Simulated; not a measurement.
Cm2+, configuration [Rn] 5f8 (the NIST ground configuration). All-electron calculation, Dirac Kohn-Sham, Slater X-alpha with alpha = 0.799, spin-unpolarised, spherical densities, point nucleus; open shells fill j = l - 1/2 first. Program: a radial shooting solver on a logarithmic mesh with Libxc functionals.

Normalised radial functions P(r) = r R(r) (large component), r in bohr:

```
   r/bohr * 6p1/2, o 6p3/2, + 5f5/2 (the largest magnitude, 0.955, reaches the edge; | marks zero, & curves that meet)
 0.000524                             &
0.0007045                             &
0.0009471                             &
 0.001263                             &
 0.001698                             &*
 0.002283                             &*
  0.00307                             &*
 0.004128                             & *
 0.005549                             +o*
 0.007401                             +o *
 0.009951                             + o*
  0.01338                             +  o*
  0.01799                             +   o*
  0.02418                             +   o*
  0.03251                             +   *o
  0.04337                             |& o
   0.0583                          *  o +
  0.07839                      *  o   |  +
   0.1054                       &     |      +
   0.1417                         o   *         +
   0.1905                             |   o   *     +
   0.2541                             |        &   +
   0.3416                            *|   o +
   0.4593                *    o+      |
   0.6175         +      o *          |
   0.8302  +                         o|       *
    1.107   +                         |               o       *
    1.489          +                  |                        o *
    2.002                 +           |                 *  o
    2.691                       +     |      *   o
    3.618                          +  | * o
    4.864                            +*o
```

6p1/2: eigenvalue -46.828 eV, 4 radial nodes at r = 0.0485, 0.144, 0.333, 0.746 bohr, <r> = 1.51 bohr, 90 % of the charge inside 2.18 bohr. 6p3/2: eigenvalue -35.116 eV, 4 radial nodes at r = 0.0590, 0.165, 0.376, 0.843 bohr, <r> = 1.76 bohr, 90 % of the charge inside 2.55 bohr. 5f5/2: eigenvalue -18.538 eV, 1 radial node at r = 0.396 bohr, <r> = 1.23 bohr, 90 % of the charge inside 1.98 bohr.

Run time: the run behind this took 0.36 s (wall time) on one thread (processor not recorded).
